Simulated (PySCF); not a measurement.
Predicted microwave data (PySCF 2.14.0, PBE0-D3(BJ)/def2-SVP geometry optimisation, gas phase) for one isomer of C4H7BO:

* Rotational constants: A = 20843, B = 1303, C = 1246 MHz
* Dipole components: |μa| = 0.39 D, |μb| = 1.88 D, |μc| = 0.04 D
* Inertial defect: -6.35 u·Å²
* κ: -0.99

Question: Which candidate fits, each taken in the one conformer that was computed?
A. `[CH:1]#[C:2][B:3]([CH3:4])[O:5][CH3:6]` with C2–B3–O5–C6 0°
B. `[BH2:1][CH2:2][O:3][CH:4]1[CH:5]=[CH:6]1` with H–B1–C2–O3 0° and 180°, B1–C2–O3–C4 180°, C2–O3–C4–C5 91°
C. `[CH:1]#[C:2][BH:3][CH2:4][O:5][CH3:6]` with C2–B3–C4–O5 178°, B3–C4–O5–C6 179°
D. `[BH2:1][C:2](=[CH2:3])[O:4][CH:5]=[CH2:6]` with B1–C2–O4–C5 26°, C2–O4–C5–C6 -171°

Answer: C. It is C#CBCOC, a near-prolate asymmetric top. The candidates at the same level (rigid rotor, commonest isotopes):

```tsv
SMILES	A (MHz)	B (MHz)	C (MHz)	μa (D)	μb (D)	μc (D)	Δ (u·Å²)	point group	rotor
C#CB(C)OC	3960	3215	1815	0.30	1.37	0.02	-6.33	–	asymmetric top
C#CBCOC	20843	1303	1246	0.39	1.88	0.04	-6.35	near Cs	near-prolate asymmetric top
BC(=C)OC=C	8821	2243	1811	0.63	0.01	0.36	-3.61	C1	asymmetric top
BCOC1C=C1	13644	1922	1838	1.06	1.29	0.45	-25.03	C1	near-prolate asymmetric top
```

`BCOC1C=C1` has C 48 % too high; `BC(=C)OC=C` has B 72 % too high; `C#CB(C)OC` has B 147 % too high. No structure here is proved a minimum.

Cost: 4 timed runs behind this (PBE0-D3(BJ)/def2-SVP geometry optimisation; inputs of 13 atoms) took 25 to 43 s of wall time each, on one thread of various Arm Neoverse processors. The hosts were shared with other jobs.
